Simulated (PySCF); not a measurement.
Two species compared at the same levels of theory.

First species: C5H12Si.
SMILES: `C[C@H]1C[C@@H]([SiH3])C1`

Second species: C5H12Si.
Structure used (GFN2-xTB), in Å, numbered top down from 1:
```xyz
18
C5H12Si angstrom
C     -1.771   -0.323   -1.100
C     -0.906    0.262    0.015
C     -1.637    0.154    1.352
Si     0.792   -0.589    0.091
C      2.212    0.069   -0.956
C      2.316    0.423    0.539
H     -1.291   -0.202   -2.068
H     -2.741    0.173   -1.133
H     -1.942   -1.385   -0.934
H     -0.755    1.326   -0.201
H     -1.841   -0.888    1.590
H     -1.042    0.578    2.158
H     -2.589    0.684    1.314
H      0.778   -2.008    0.425
H      2.968   -0.606   -1.328
H      2.070    0.904   -1.627
H      2.234    1.473    0.779
H      3.134   -0.039    1.072
```

Levels: CAM-B3LYP/def2-SVPD for dipole moment, HOMO energy, LUMO energy, HOMO–LUMO gap, static isotropic polarisability and electronic spatial extent ⟨r²⟩ about the centre of nuclear charge; TDDFT CAM-B3LYP/def2-SVPD for lowest singlet excitation; TDA CAM-B3LYP/def2-SVPD for lowest triplet excitation (Tamm–Dancoff); GFN2-xTB for rotational constant A and rotational constant C. Geometries: GFN2-xTB. All species are isolated and taken at one optimised geometry, non-relativistic unless stated. Electronic properties by PySCF.

Dipoles, sizes and rotational constants follow the conformer. The torsions of the flexible species, by atom-mapped SMILES:
- `[CH3:1][CH:2]([CH3:3])[SiH:4]1[CH2:5][CH2:6]1`: C1–C2–Si4–C5 88°

(1) Which of the two has the higher ⟨r²⟩, and by how much?

(2) Which of the two has the higher HOMO–LUMO gap, and by how much?

(3) Which of the two has the higher S1 energy, and by how much?

(4) Which has the higher HOMO energy?

(5) Which has the higher static isotropic polarisability?

(6) Which has the higher LUMO energy?

(7) Which of the two has the higher rotational constant C, and by how much?

(8) Which has the higher T1 energy?

Results:

(1) The first: 926 bohr² against 921 bohr², a difference of 5 bohr².

(2) The first: 10.34 eV against 9.25 eV, a difference of 1.09 eV.

(3) The first: 7.42 eV against 6.46 eV, a difference of 0.96 eV.

(4) The second: -7.88 eV against -9.06 eV, a difference of 1.18 eV.

(5) The second: 87.1 au against 84.3 au, a difference of 2.8 au.

(6) The second: 1.37 eV against 1.28 eV, a difference of 0.09 eV.

(7) The first: 1.502 GHz against 1.472 GHz, a difference of 0.030 GHz.

(8) The first: 7.12 eV against 5.27 eV, a difference of 1.85 eV.

On the first: The principal polarisabilities are 76.4, 79.3 and 97.3 au; their mean is the isotropic value. S1 lies 2.92 eV below the HOMO–LUMO gap; its leading configuration is HOMO→LUMO, weight 0.85.

On the second: The vertical singlet–triplet gap S1 − T1 is 1.19 eV (TDDFT singlet less Tamm–Dancoff triplet). The 8 singlets span 6.46 to 7.85 eV, and their oscillator strengths add up to 0.28.

Of two timed runs behind this (TDDFT CAM-B3LYP/def2-SVPD; inputs of 18 atoms), the shorter needed 53 s of wall time and the longer 85 s, on one thread of Arm Neoverse N1 (where recorded). Some hosts were shared, so the times are rough.
